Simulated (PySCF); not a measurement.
**Structure and norm of the vector part βᵢ = ⅓ Σⱼ (βᵢⱼⱼ + βⱼᵢⱼ + βⱼⱼᵢ) of the static first hyperpolarisability**

Method: quadratic response CAM-B3LYP/aug-cc-pVDZ first hyperpolarisability, Taylor convention, gas phase in PySCF 2.14.0. Geometry: PBE0-D3(BJ)/def2-SVP.

Each molecule in one low-energy conformer.

(1) How does the norm of the vector part βᵢ = ⅓ Σⱼ (βᵢⱼⱼ + βⱼᵢⱼ + βⱼⱼᵢ) of the static first hyperpolarisability change along this series?
- COc1ccc(C(=O)O)cc1 (H on C replaced by COOH)
- COc1ccc(S)cc1 (H on C replaced by SH)
- COc1ccc(CN)cc1 (H on C replaced by CH2NH2)
- C#Cc1ccc(OC)cc1 (H on C replaced by ethynyl)
- COc1ccc(Cl)cc1 (H on C replaced by Cl)
- COc1ccc(F)cc1 (H on C replaced by F)

Answers

(1) 
| molecule | static β vector norm (au) | static β HRS (au) | S1 (eV) |
| --- | --- | --- | --- |
| COc1ccc(C(=O)O)cc1 | 706 | 327 | 5.07 |
| COc1ccc(S)cc1 | 179 | 77 | 4.61 |
| COc1ccc(CN)cc1 | 299 | 129 | 4.99 |
| C#Cc1ccc(OC)cc1 | 703 | 295 | 4.89 |
| COc1ccc(Cl)cc1 | 117 | 58 | 4.91 |
| COc1ccc(F)cc1 | 71 | 33 | 4.94 |

The norm of the vector part βᵢ = ⅓ Σⱼ (βᵢⱼⱼ + βⱼᵢⱼ + βⱼⱼᵢ) of the static first hyperpolarisability is lowest for COc1ccc(F)cc1 and highest for COc1ccc(C(=O)O)cc1.

Time and hardware: 6 timed runs behind this (inputs of 16 to 21 atoms) needed 55 s to 2 min of wall time each (median 87 s), on one thread of Arm Neoverse V1 or Arm Neoverse V2. The hosts were shared with other jobs.
